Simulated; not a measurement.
Results of a calculation; reference values are marked as such.
At+, configuration [Hg] 6p4. Level of theory: Dirac Kohn-Sham, BLYP, spin-unpolarised, spherical densities, finite nucleus; open shells are shared between the two j in proportion to 2j + 1; Fermi nuclear charge, rms radius 5.5391 fm (a radial shooting solver on a logarithmic mesh with Libxc functionals).

Radial electron density D(r) = 4 pi r^2 rho(r):

| r (bohr) | D(r) (e/bohr) |
|---|---|
| 0.0007987 | 11.03 |
| 0.0009298 | 13.72 |
| 0.001082 | 16.99 |
| 0.00126 | 20.94 |
| 0.001467 | 25.68 |
| 0.001708 | 31.30 |
| 0.001988 | 37.90 |
| 0.002314 | 45.51 |
| 0.002694 | 54.16 |
| 0.003137 | 63.77 |
| 0.003652 | 74.16 |
| 0.004251 | 85.04 |
| 0.004949 | 95.94 |
| 0.005761 | 106.2 |
| 0.006707 | 115.2 |
| 0.007808 | 122.0 |
| 0.00909 | 126.0 |
| 0.01058 | 126.7 |
| 0.01232 | 124.4 |
| 0.01434 | 119.9 |
| 0.0167 | 115.0 |
| 0.01944 | 112.0 |
| 0.02263 | 113.3 |
| 0.02634 | 120.3 |
| 0.03067 | 132.5 |
| 0.0357 | 146.7 |
| 0.04156 | 157.9 |
| 0.04838 | 161.1 |
| 0.05633 | 154.4 |
| 0.06557 | 141.5 |
| 0.07573 | 130.9 |
| 0.08816 | 129.1 |
| 0.1026 | 138.5 |
| 0.1195 | 150.6 |
| 0.1391 | 151.9 |
| 0.1619 | 135.5 |
| 0.1885 | 109.6 |
| 0.2195 | 91.44 |
| 0.2555 | 91.26 |
| 0.2974 | 101.6 |
| 0.3463 | 104.8 |
| 0.4031 | 91.27 |
| 0.4693 | 67.36 |
| 0.5463 | 46.21 |
| 0.636 | 34.76 |
| 0.7404 | 30.37 |
| 0.8619 | 27.04 |
| 1.003 | 21.88 |
| 1.168 | 15.83 |
| 1.36 | 10.78 |
| 1.583 | 7.448 |
| 1.843 | 5.401 |
| 2.146 | 3.958 |
| 2.498 | 2.744 |
| 2.908 | 1.711 |
| 3.385 | 0.9295 |
| 3.941 | 0.4304 |
| 4.588 | 0.1656 |
| 5.341 | 0.05112 |
| 6.218 | 0.01217 |
| 7.239 | 0.002158 |
| 8.427 | 0.0002733 |

D(r) has 4 maxima, at r = 0.0102, 0.0472, 0.130, 0.333 bohr, and minima at 0.0202, 0.0834, 0.236 bohr, inside which lie 2.05, 10.98, 30.05 electrons.

Timing: the calculation behind this took 0.15 s of wall time on one thread (processor not recorded).
